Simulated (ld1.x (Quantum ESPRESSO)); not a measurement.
Building the PAW potential for Cd (PBEsol, fully relativistic).

Cd, PAW, made with ld1.x (Quantum ESPRESSO) 7.5 (PBEsol, fully relativistic). Core [Ar] 3d10 4s2, reference 4p6 4d10 5s1 5p0 (charge +1). Waves: 5s (bound): rcut 1.60, rcutus 1.90 bohr; 5s channel at 0.85 Ry: rcut 1.60, rcutus 1.90 bohr; 4p (bound): rcut 1.30, rcutus 1.75 bohr; 5p (bound, empty): rcut 1.30, rcutus 1.75 bohr; 4d (bound): rcut 1.40, rcutus 1.90 bohr; 4d channel at 0.2 Ry: rcut 1.40, rcutus 1.90 bohr. Local part: all-electron potential smoothed inside 1.85 bohr (lloc = -1). Core correction: a·sin(br)/r model core inside 1.50 bohr. Augmentation charge: BESSEL, radius 1.35 bohr.

Open shells are filled in proportion to 2j + 1 (rel_dist='average').

All-electron outer shells of the reference configuration (PBEsol, scalar-relativistic, ld1.x):

```
shell  level (eV)  outermost node (bohr)  outermost maximum (bohr)
   4s     -114.66                   0.43                      0.79
   4p      -75.76                   0.43                      0.84
   4d      -20.52                   0.42                      0.98
   5s      -13.08                   1.06                      2.23
   5p       -7.31                   1.19                      2.83
```

(1) Does the generator finish with these settings?

## Answers

(1) No. ld1.x (Quantum ESPRESSO) 7.5 stopped with "run_pseudo: Errors in PS-KS equation": the pseudo-atom solver did not find the valence states with the expected number of nodes, which is the usual sign of a ghost state. Before that it printed "Warning: n=1, l=0 expected 0 nodes, found 1".

Time and hardware: the calculation behind this lasted 0.95 s of wall time on one thread (processor not recorded).
